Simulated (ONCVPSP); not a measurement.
**Building the ONCV potential for P (Z = 15) (PBE, scalar-relativistic).**

P, optimised norm-conserving Vanderbilt (ONCV), made with ONCVPSP 4.0.1 (PBE, scalar-relativistic). Core [He], reference 2s2 2p6 3s1.5 3p3.5. Waves: 2s+3s: rc 0.75 bohr, ncon 5, nbas 8, qcut 13.1 1/bohr, 3 projectors, debl 2.6 Ha; 2p+3p: rc 0.75 bohr, ncon 5, nbas 10, qcut 22 1/bohr, 2 projectors; d scattering state at 0.05 Ha: rc 0.80 bohr, ncon 4, nbas 7, qcut 14.1 1/bohr, local. Local part: the d channel. Core correction: polynomial model core, fcfact 0.2.

All-electron outer shells of the reference configuration (PBE, scalar-relativistic, ld1.x):

```csv
shell,level (eV),outermost node (bohr),outermost maximum (bohr)
1s,-2084.97,–,0.07
2s,-174.77,0.14,0.42
2p,-125.27,–,0.36
3s,-14.33,0.65,1.58
3p,-5.80,0.64,1.83
```

Task: Does this generation succeed?

Result: No. ONCVPSP 4.0.1 stopped with "test_data: rc < rc(lloc) for l = 0. Not allowed.": the input breaks a rule of the program: no channel may have a smaller radius than the local channel.

Time and hardware: the ONCVPSP run behind this lasted 0.01 s of wall time on one thread (processor not recorded).
